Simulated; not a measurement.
Compare A (`N[CH]([SiH3])[GeH3]`) with its isomer B (`N[SiH2][CH2][GeH3]`).

Isolated molecules relaxed with PBE0-D4/def2-TZVP; ΔE leaves out vibrations. CBS: MP2 limit from def2 TZ/QZ plus the TZ coupled-cluster correction, frozen cores. Functionals use def2-TZVPP. B3LYP here is the variant with VWN-RPA as its local correlation; programs differ in this. For Ge outer-core shells are correlated without core-valence functions, which leaves a few kJ/mol of doubt a bond. Scalar relativity is left out up to krypton. One conformer a species, not always the lowest.

Which isomer does CCSD(T)/CBS put lower? Give the gap. (Best estimate.)

Computed: B, by 35.8 kcal/mol.

Give E(B) − E(A) in kcal/mol with PBE-D4, CCSD(T)/def2-TZVPP, r2SCAN-D4, HF/def2-TZVPP, B3LYP-D4, MP2/def2-TZVPP, B2PLYP. (Best estimate.)

The program gave: PBE-D4 -33.1, CCSD(T)/def2-TZVPP -35.3, r2SCAN-D4 -36.1, HF/def2-TZVPP -37.7, B3LYP-D4 -35.0, MP2/def2-TZVPP -36.8, B2PLYP -36.0. None reverses the order clearly.

Largest T1 diagnostic: 0.011.

In def2-TZVPP, CCSD(T) changes the Hartree–Fock value by +2.3 kcal/mol (the triples alone add +0.4 kcal/mol) and MP2 changes it by +0.9 kcal/mol. From PBE to PBE0 (25 % exact exchange), in def2-TZVPP and without D4, E(B) − E(A) moves by −1.4 kcal/mol.

Wall times of runs on species here (13 atoms): PBE-D4/def2-TZVPP single point (2 runs), 2.6 to 3.2 s each; CCSD(T)/def2-TZVPP single point (2 runs), 2.9 to 3.9 min each. They ran on 4 threads of Arm Neoverse V2 or Intel Xeon Platinum 8259CL. The hosts were shared, so the times are rough. The program was a development build.
